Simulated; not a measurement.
Species: the zinc ion Zn3+. Configuration: [Ar] 3d8 4s1 (not the ground configuration).

All-electron calculation, scalar-relativistic Kohn-Sham, SOGGA, spin-polarised, spherical densities, finite nucleus; open shells are filled with parallel spins first; Fermi nuclear charge, rms radius 3.9283 fm. Program: a radial shooting solver on a logarithmic mesh with Libxc functionals.

Energy parts (eV):
total: -48742.941
kinetic: 49522.253
electron-nucleus: -116155.778
Hartree: 19749.415
exchange-correlation: -1858.830

Orbitals (lengths in bohr, moments of r in powers of bohr; r(max) is where P^2 peaks):
| orbital | occ. | eigenvalue (eV) | r(max) | <1/r> |
|---|---|---|---|---|
| 1s up | 1 | -9569.266 | 0.03293 | 30.21 |
| 1s down | 1 | -9569.172 | 0.03293 | 30.21 |
| 2s up | 1 | -1211.323 | 0.1894 | 6.579 |
| 2s down | 1 | -1209.790 | 0.1894 | 6.584 |
| 2p up | 3 | -1057.242 | 0.1522 | 6.456 |
| 2p down | 3 | -1056.068 | 0.1521 | 6.461 |
| 3s up | 1 | -181.1169 | 0.5856 | 2.116 |
| 3s down | 1 | -178.3585 | 0.5862 | 2.111 |
| 3p up | 3 | -135.0221 | 0.5880 | 1.972 |
| 3p down | 3 | -132.2725 | 0.5888 | 1.968 |
| 3d up | 5 | -60.2391 | 0.5492 | 1.656 |
| 3d down | 3 | -57.4033 | 0.5514 | 1.651 |
| 4s up | 1 | -39.1504 | 1.711 | 0.6835 |
| 4s down | 0 | -36.6900 | 1.722 | 0.6780 |

The highest occupied level is 4s up at -39.150 eV. The electron density at the nucleus is 2.53e+04 e/bohr^3 (large components only). The density falls to 0.001 e/bohr^3 at r = 3.12 bohr.

Timing: the calculation behind this took 0.2 s (wall time) on one thread (processor not recorded).
